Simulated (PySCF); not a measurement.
**Radial density of Lr⁹⁸⁺ (lawrencium, charge +98)**

UHF, [He] 2s2 2p1, 2P determinant. All numbers are calculated (PySCF 2.14, the spin-free X2C one-electron Hamiltonian (Gaussian nucleus), in an uncontracted even-tempered set (17 s from 95 bohr⁻², ratio 2.2; 13 p from 120 bohr⁻², ratio 2.2; 5 d from 450 bohr⁻², ratio 2.4; 5 f from 670 bohr⁻², ratio 2.4; 4 g from 1000 bohr⁻², ratio 2.4)).

```tsv
r (bohr)	4πr²ρ (e/bohr)	4πr²(ρα − ρβ)
0.0154	70.50	9.7182
0.0258	58.61	19.1336
0.0434	62.75	18.7653
0.0730	18.27	5.5142
0.123	0.5656	0.2086
0.207	0.0005287	0.0003
```

Densities and radii are taken from the X2C orbitals without a picture-change correction, which distorts them close to the nucleus.

Spin-orbit coupling, absent here, splits the open shell strongly.
